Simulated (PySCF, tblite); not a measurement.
Isomers of C5H5F3. Level: GFN2-xTB in tblite, geometry and Hessian alike; calculated harmonic values, unscaled, isolated species. This tight-binding method is rough: wavenumbers can miss measured ones by several per cent, in bad cases by 10 to 20. One conformer each.

Electronic energies: PBE0/pcSseg-1 single points on the GFN2-xTB geometries (PySCF, gas phase).

```csv
SMILES,"electronic energy, lowest = 0 (kcal/mol)"
CC1=C[C@H]1C(F)(F)F,10.1
C=C1C[C@H]1C(F)(F)F,1.5
CC=C=CC(F)(F)F,0.0
```

Task: How do GFN2-xTB zero-point energies change the relative energies?

Result: 
| SMILES | ZPE (kcal/mol) | of it from modes above 1550 cm⁻¹ | electronic (kcal/mol) | with ZPE, lowest = 0 (kcal/mol) | lowest mode (cm⁻¹) | rings |
| --- | --- | --- | --- | --- | --- | --- |
| CC=C=CC(F)(F)F | 54.1 | 24.7 | 0.0 | 0.0 | 16 | 0 |
| C=C1C[C@H]1C(F)(F)F | 55.0 | 24.8 | 1.5 | 2.4 | 36 | 1 |
| CC1=C[C@H]1C(F)(F)F | 54.3 | 24.6 | 10.1 | 10.3 | 18 | 1 |

The zero-point energies span 0.9 kcal/mol, from `CC=C=CC(F)(F)F` to `C=C1C[C@H]1C(F)(F)F`. The order is unchanged.

Task: And how do the electronic energies of GFN2-xTB itself compare?

Result: `CC=C=CC(F)(F)F` 3.3; `C=C1C[C@H]1C(F)(F)F` 0.0; `CC1=C[C@H]1C(F)(F)F` 12.7 kcal/mol, lowest = 0. Against the energies above, taken from the same isomer `CC=C=CC(F)(F)F`, the largest difference is 4.8 kcal/mol.

Timing: 3 of the runs behind this (PBE0/pcSseg-1 NMR shielding; inputs of 13 atoms) needed 18 to 23 s of wall time each, on one thread (processor not recorded).
